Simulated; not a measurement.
Consider the ligand exchange at a Ga–Br bond: `[Cl][Ga]([Cl])[Br]` + `O=C/C=C\O` → `[Cl][Ga-]1([Cl])[O]C=CC=[O+]1` + HBr.

Isolated molecules relaxed with PBE0-D4/def2-TZVP; ΔE leaves out vibrations. CCSD(T)/CBS is the MP2 limit (def2-TZVPP, def2-QZVPP) plus CCSD(T) − MP2 in def2-TZVPP, frozen cores. Functionals use def2-TZVPP. For Br, Ga outer-core shells are correlated without core-valence functions, which leaves a few kJ/mol of doubt a bond. Scalar relativity is left out up to krypton. Each species was taken in one conformer, which may not be the lowest.

CCSD(T)/CBS gives -0.46 eV.

Q: Another level gave -0.48 eV. Which?
A. MP2/def2-TZVPP
B. LDA (SPW92)/def2-TZVPP
C. BLYP/def2-TZVPP
D. revPBE/def2-TZVPP

A: A. MP2/def2-TZVPP -0.48, LDA (SPW92) -0.30, BLYP -0.20, revPBE -0.12 eV.

Largest T1 diagnostic among the species: 0.018.

From PBE to PBE0 (25 % exact exchange), in def2-TZVPP and without D4, ΔE moves by −0.11 eV. The D4 term adds −0.14 eV with B3LYP and −0.08 eV with PBE0; it sums over pairs of atoms, weighted by their polarisabilities, and B3LYP, whose exchange is more repulsive, gets the larger term.

B3LYP here is the variant with VWN-RPA as its local correlation; programs differ in this.

CCSD(T)/CBS has its own doubt, a few kJ/mol and more with outer-core shells, so smaller differences from it don't rank the levels.

Wall times of runs on species here (2 to 11 atoms): PBE0-D4/def2-TZVPP single point (4 runs), 0.5 to 8 s each on 2 to 3 threads, plus one NVIDIA H100 GPU for one of the runs; PBE0-D4/def2-TZVP vibrational analysis (4 runs), 3.5 s to 3.5 min each on 2 to 3 threads, plus one NVIDIA H100 GPU for one of the runs. The processor was AMD EPYC 7R13 (where recorded). Some hosts and some GPUs were shared with other jobs. The program was a development build.
